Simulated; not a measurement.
Rn2+, configuration [Xe] 4f13 5d10 6s1 6p6 (not the ground configuration).

Calculated with a radial shooting solver on a logarithmic mesh with Libxc functionals: scalar-relativistic Kohn-Sham, LDA (Slater exchange, Perdew-Wang correlation), spin-polarised, spherical densities, point nucleus; open shells are filled with parallel spins first (spin-orbit coupling, left out, can overturn this in heavy ions).

Energy parts (eV):
| part | energy |
|---|---|
| total | -640403.55 |
| kinetic | 734852.82 |
| electron-nucleus | -1604297.86 |
| Hartree | 240068.80 |
| exchange-correlation | -11027.30 |

Orbitals (lengths in bohr, moments of r in powers of bohr; <r^-3> diverges for s and p1/2; r(90%) holds 90 % of the orbital's charge):
orbital,occ.,eigenvalue (eV),r(90%),<1/r>,<r>,<r^-3>
1s up,1,-98623.72,0.0277,109.4,0.01504,-
1s down,1,-98623.66,0.0277,109.4,0.01504,-
2s up,1,-17999.88,0.0985,25.72,0.06326,-
2s down,1,-17999.78,0.0985,25.73,0.06326,-
2p up,3,-15269.66,0.0948,22.17,0.05802,35840
2p down,3,-15269.57,0.0948,22.17,0.05802,35840
3s up,1,-4453.254,0.240,9.517,0.1632,-
3s down,1,-4452.229,0.240,9.519,0.1632,-
3p up,3,-3681.705,0.248,8.501,0.1661,8465
3p down,3,-3680.650,0.248,8.502,0.1660,8467
3d up,5,-2942.842,0.233,7.946,0.1506,994.2
3d down,5,-2942.002,0.233,7.947,0.1506,994.6
4s up,1,-1095.595,0.509,4.139,0.3559,-
4s down,1,-1094.045,0.509,4.138,0.3559,-
4p up,3,-842.0636,0.550,3.694,0.3806,2162
4p down,3,-840.5909,0.550,3.692,0.3806,2161
4d up,5,-564.4199,0.588,3.337,0.3966,228.6
4d down,5,-562.9901,0.588,3.335,0.3968,228.3
4f up,7,-262.4876,0.627,2.983,0.4014,49.17
4f down,6,-260.9783,0.628,2.981,0.4018,49.11
5s up,1,-235.6165,1.07,1.824,0.7584,-
5s down,1,-235.0347,1.07,1.822,0.7588,-
5p up,3,-159.7304,1.22,1.578,0.8551,471.0
5p down,3,-159.2305,1.22,1.577,0.8553,470.3
5d up,5,-75.5409,1.52,1.269,1.038,37.84
5d down,5,-75.0273,1.52,1.270,1.037,37.90
6s up,1,-44.9594,2.47,0.7501,1.735,-
6s down,0,-44.2154,2.48,0.7481,1.741,-
6p up,3,-27.8970,3.07,0.6007,2.130,69.37
6p down,3,-27.3094,3.10,0.5955,2.147,67.79

The highest occupied level is 6p down at -27.309 eV. The configuration is held as typed, so some empty levels lie below it. Spin moment in Bohr magnetons: 2. Summed over all electrons, <r^2> = 58.77 bohr^2, which gives a Langevin (diamagnetic) susceptibility term of -46.5 x 10^-6 cm^3/mol.

Time and hardware: the run behind this took 0.33 s of wall time on one thread (processor not recorded).
